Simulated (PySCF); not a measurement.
COS, triplet, geometry from GFN2-xTB (a higher spin typed on purpose: for a closed-shell molecule this is an excited state).

Input for PySCF:
```python
from pyscf import gto, scf, dft

mol = gto.M(
    atom='''
O    -1.61038921   -0.05734526   -0.06614538
C    -0.58674147    0.48825900    0.14288258
S     1.02522266   -0.15442449   -0.02050827
''',
    basis='6-31g*',
    spin=2,
    verbose=4,
    symmetry=True,
)

mf = dft.UKS(mol)
mf.xc = 'tpss'
mf.kernel()
mf.analyze()
```

Task: Give the nuclear repulsion energy at the level PySCF with TPSS/6-31G*.

Result: 76.3741 Eh

Task: Estimate the dipole moment that TPSS/6-31G* returns for this input.

Result: 1.00 D

Task: What number of basis functions does TPSS/6-31G* give?

Result: 46

These values belong to the state on which the SCF converged, which isn't shown to be the lowest.
